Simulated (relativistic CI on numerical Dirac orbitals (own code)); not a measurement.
Sensitivity of the levels of Lv VI to α and to the nuclear radius

Method of calculation: Dirac-Coulomb-Breit CI, separate exchange-only KLI orbitals for each configuration, valence Slater integrals scaled by 0.85, P86 correlation energy added to each configuration, derivatives by finite differences, QED left out (own radial code, finite nucleus).

Configurations in the expansion (outside the closed core [Rn] 5f14): 6d¹⁰7s, 6d⁹7s², 6d¹⁰7p, 6d¹⁰7d, 6d⁹7s6f, 6d⁹7s7p. Double excitations out of closed p, d and f shells are left out; levels of such configurations are missing from the list, as are those of other unlisted configurations, and high levels can miss mixing partners.

With x = (α/α₀)² − 1 an excitation energy changes as ω = ω₀ + qx; K = 2q/ω₀ is the relative enhancement. Terms are leading LS components, so labels can repeat. The field-shift factor is F = δν/δ⟨r²⟩ for the transition from the lowest level.

Lowest level 6d¹⁰7s ²S1/2.

| Level | ω₀ (cm⁻¹) | q (cm⁻¹) | K | F (GHz/fm²) |
| --- | --- | --- | --- | --- |
| 6d⁹7s² ²D5/2 | 56488 | -335600 | -11.9 | 2880 |
| 6d⁹7s² ²D3/2 | 99466 | -304900 | -6.13 | 2980 |
| 6d¹⁰7p ²P°1/2 | 105020 | 58900 | 1.12 | -2030 |
| 6d⁹7s7p ⁴P°5/2 | 143972 | -274800 | -3.82 | 778 |
| 6d⁹7s7p ⁴F°7/2 | 155960 | -265300 | -3.4 | 759 |
| 6d⁹7s7p ²F°5/2 | 159456 | -257300 | -3.23 | 697 |
| 6d⁹7s7p ²P°3/2 | 159963 | -249300 | -3.12 | 636 |
| 6d⁹7s7p ⁴F°3/2 | 188994 | -233600 | -2.47 | 823 |
| 6d¹⁰7p ²P°3/2 | 198125 | 203800 | 2.06 | -2300 |
| 6d⁹7s7p ²F°5/2 | 203118 | -229200 | -2.26 | 779 |
| 6d⁹7s7p ⁴D°1/2 | 207609 | -213900 | -2.06 | 776 |
| 6d⁹7s7p ²P°3/2 | 208180 | -178000 | -1.71 | 564 |
| 6d⁹7s7p ⁴F°9/2 | 238810 | -68060 | -0.57 | 185 |
| 6d⁹7s7p ²D°5/2 | 246850 | -67610 | -0.548 | 179 |
| 6d⁹7s7p ⁴D°7/2 | 247499 | -65060 | -0.526 | 167 |
| 6d⁹7s7p ⁴P°3/2 | 249078 | -62620 | -0.503 | 149 |
| 6d⁹7s7p ²P°1/2 | 252276 | -57740 | -0.458 | 116 |
| 6d⁹7s7p ²F°7/2 | 262077 | -80240 | -0.612 | 323 |
| 6d⁹7s7p ²P°3/2 | 262377 | -75190 | -0.573 | 285 |
| 6d⁹7s7p ²D°5/2 | 266878 | -81540 | -0.611 | 327 |
| 6d⁹7s7p ⁴P°1/2 | 282410 | -33680 | -0.239 | 264 |
| 6d⁹7s7p ⁴D°3/2 | 288347 | -32810 | -0.228 | 257 |
| 6d⁹7s7p ⁴D°5/2 | 291262 | -33710 | -0.231 | 266 |

At this charge configurations can still be misplaced by up to about 7 % of their energy. Levels and lines within the n = 5 or 6 shells can be off by up to 10 % or somewhat more, and those that change n by about 2 %, since core polarisation is missing.
